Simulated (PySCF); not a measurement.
Cost against size for one kind of job: PySCF 2.14.0, density-fitted response routines, TDDFT B3LYP/def2-SVPD, vertical, gas phase, core orbitals frozen in the response; work: 8 singlets by full TDDFT, 3 Tamm–Dancoff triplets, polarisability. Hardware: one thread, Arm Neoverse N1 (aarch64) (shared host). The host was shared with other jobs, so the times are rough. Peak memory is the resident size of the whole Python process, interpreter and libraries included.

```
              species (SMILES)  atoms  electrons  basis functions  SCF cycles  wall time  peak memory
   F[C@@H]1OC[C@H](C(F)(F)F)O1     14         80              250          13    1.8 min     0.97 GiB
   F[C@@H]1C[C@H](F)OC(F)(F)O1     14         80              250          13          ?            ?
        FC(F)(F)[C@@]1(F)COCO1     14         80              250          13          ?            ?
FC(F)[C@@H]1O[C@H](F)O[C@@H]1F     14         80              250          13          ?            ?
  F[C@@H]1OC[C@@H](C(F)(F)F)O1     14         80              250          13    1.8 min     0.97 GiB
```

Question: Estimate the withheld figures.

Answer: `F[C@@H]1C[C@H](F)OC(F)(F)O1`: 2.0 min, 0.95 GiB; `FC(F)(F)[C@@]1(F)COCO1`: 1.9 min, 0.96 GiB; `FC(F)[C@@H]1O[C@H](F)O[C@@H]1F`: 2.1 min, 0.96 GiB.
